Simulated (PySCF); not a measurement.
## Continuum solvent and chemical shifts

Cartesian coordinates in Å; atom numbers follow the order of the lines, from 1:
```xyz
15

C     2.272    0.040   -0.227
C     0.772    0.109   -0.194
C    -0.004   -1.056   -0.228
C    -1.394   -0.989   -0.166
C    -2.044    0.240   -0.070
C    -1.266    1.390   -0.040
F    -1.866    2.578    0.046
C     0.121    1.343   -0.101
H     2.621   -0.838   -0.790
H     2.682   -0.042    0.794
H     2.709    0.939   -0.684
H     0.489   -2.028   -0.306
H    -1.985   -1.908   -0.195
H    -3.131    0.321   -0.024
H     0.681    2.280   -0.078
```

GIAO PBE0/pcSseg-1 in PySCF 2.14 on one PBE0-D3(BJ)/def2-SVP conformer, non-relativistic, equivalent nuclei averaged. Solvents enter as an IEF-PCM continuum (chloroform with ε = 4.7, tetrahydrofuran with ε = 7.4, methanol with ε = 32.6) around the gas-phase geometry. Shifts are referred to TMS, CFCl3 computed in the same medium.

Gas phase, δ in ppm: C6 170.6, C2 145.8, C4 135.3, C3 129.2, C8 121.1, C5 117.6, C1 23.3, F7 -111.7, H13 7.34, H12 7.03, H15 6.97, H14 6.95, H9/H10/H11 2.39. Dipole moment 1.73 D.

**Question.** How does each δ change in the continuum?

**Answer.** 
```csv
atoms,environment,"Δδ, chloroform","Δδ, tetrahydrofuran","Δδ, methanol"
C6,aromatic carbon bearing fluorine,+0.4,+0.5,+0.6
C2,substituted aromatic carbon,+2.3,+2.7,+3.2
C4,aromatic CH,+1.2,+1.4,+1.7
C3,aromatic CH,+1.6,+1.8,+2.2
C8,aromatic CH,+0.7,+0.8,+1.0
C5,aromatic CH,+0.4,+0.5,+0.6
C1,methyl carbon on an aromatic ring,+0.3,+0.3,+0.4
F7,aryl fluorine,-3.4,-3.7,-4.2
H13,hydrogen on an aromatic CH,+0.18,+0.20,+0.25
H12,hydrogen on an aromatic CH,+0.20,+0.23,+0.29
H15,hydrogen on an aromatic CH,+0.17,+0.20,+0.24
H14,hydrogen on an aromatic CH,+0.14,+0.17,+0.20
H9/H10/H11,hydrogen on a methyl carbon on an aromatic ring,+0.08,+0.09,+0.11
```

Changes are relative to the gas phase. The dipole moment becomes 2.08 D in chloroform, 2.13 D in tetrahydrofuran, 2.21 D in methanol.

**Question.** Which nuclei move most (in ppm), and what does the model miss?

**Answer.** F7 (aryl fluorine, -4.2 ppm) in methanol. A continuum only polarises the solute; specific hydrogen bonds, the anisotropy of aromatic solvents and changes of geometry or conformer are outside it.

Cost: 4 timed runs behind this (PBE0/pcSseg-1 NMR shielding; inputs of 15 atoms) took 19 to 22 s of wall time each, on one thread (processor not recorded).
